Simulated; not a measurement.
A set of 12 reactions (silylene extrusion), with CCSD(T)/CBS values in kJ/mol:

```tsv
reaction	ΔE
`C[SiH](N)[SiH2]N` → `N[SiH3]` + `C[Si]N`	148.0
`CC(C)(C)C[SiH3]` → `CC(C)(C)C` + `[SiH2]`	223.1
`CO[SiH](F)S[SiH2]Cl` → `CO[SiH](F)S` + `[SiH]Cl`	266.6
`CC1([SiH3])BC1` → `CC1BC1` + `[SiH2]`	251.3
`BrC[SiH2]Br` → `BrCBr` + `[SiH2]`	401.6
`N[SiH2][CH2][GeH3]` → `N[CH2][GeH3]` + `[SiH2]`	382.1
`N[SiH](O)[Si](N)(Cl)Cl` → `N[Si](N)(Cl)Cl` + `O[SiH]`	170.2
`C#C[SiH2]CC` → `C#CCC` + `[SiH2]`	286.9
`N=C[Si](N)(O)S` → `N=CS` + `N[Si]O`	229.6
`C[SiH](C)[GeH3]` → `C[Si]C` + GeH₄	247.8
`CO[SiH2][SiH2]N` → `N[SiH3]` + `CO[SiH]`	166.6
`C[SiH2]B[NH][AlH2]` → `CB[NH][AlH2]` + `[SiH2]`	205.7
```

Computed with an electronic-structure code on PBE0-D4/def2-TZVP structures; ΔE is electronic, products minus reactants. CBS: MP2 limit from def2 TZ/QZ plus the TZ coupled-cluster correction, frozen cores. This one scheme is used for every species. Functionals use def2-TZVPP. B3LYP here is the variant with VWN-RPA as its local correlation; programs differ in this. For Br, Ge outer-core shells are correlated without core-valence functions, which leaves a few kJ/mol of doubt a bond. Scalar relativity is left out up to krypton. One conformer a species, not always the lowest. Close contacts that the SMILES don't draw, and that count in the energies: H···Al 1.95 Å in `CB[NH][AlH2]`.

(1) Give the mean, mean absolute and largest difference (level minus CCSD(T)/CBS, kJ/mol) for: PBE-D4, r2SCAN-D4, PBE0-D4, ωB97M-V, B2PLYP, PBE, r2SCAN, PBE0, B3LYP, MP2/def2-TZVPP, HF/def2-QZVPP, MP2/def2-QZVPP, MP2/CBS(def2), CCSD/CBS(def2). (Best estimate.)

The largest T1 diagnostic in the set is 0.016, for `O[SiH]` (customary mark 0.02).

CCSD(T)/CBS is a level of theory with its own doubt, and the functionals carry their triple-zeta basis error, so these figures describe this set and don't rank the functionals.

Results:

(1) The program gave:
| level | mean | mean absolute | largest |
| --- | --- | --- | --- |
| PBE-D4 | -0.4 | 7.1 | -20.9 |
| r2SCAN-D4 | 15.7 | 15.7 | 18.5 |
| PBE0-D4 | 10.4 | 10.4 | 18.8 |
| ωB97M-V | -7.6 | 7.6 | -10.9 |
| B2PLYP | -10.8 | 10.8 | -20.2 |
| PBE | -11.5 | 11.5 | -34.5 |
| r2SCAN | 12.5 | 12.9 | 15.6 |
| PBE0 | 0.5 | 4.3 | -11.9 |
| B3LYP | -24.8 | 24.8 | -38.7 |
| MP2/def2-TZVPP | 10.7 | 10.7 | 17.7 |
| HF/def2-QZVPP | -21.5 | 21.5 | -30.0 |
| MP2/def2-QZVPP | 15.0 | 15.0 | 23.7 |
| MP2/CBS(def2) | 18.2 | 18.2 | 27.4 |
| CCSD/CBS(def2) | -3.8 | 3.8 | -6.9 |

Wall times of runs on species here (3 to 20 atoms): PBE-D4/def2-TZVPP single point (30 runs), 0.3 to 16 s each on 2 to 4 threads, plus one NVIDIA H100 GPU for 7 of the runs; B97M-V/def2-TZVPP single point (18 runs), 0.65 to 18 s each on 2 to 4 threads, plus one NVIDIA H100 GPU for 2 of the runs; MP2/def2-QZVPP single point (23 runs), 4.8 to 61 s each on 2 to 4 threads, plus one NVIDIA H100 GPU for 7 of the runs; PBE0-D4/def2-TZVP vibrational analysis (16 runs), 0.9 s to 4.5 min each on 2 to 4 threads. They ran on various AMD EPYC, Arm Neoverse and Intel Xeon processors (where recorded). Some hosts and some GPUs were shared, and the program was a development build.
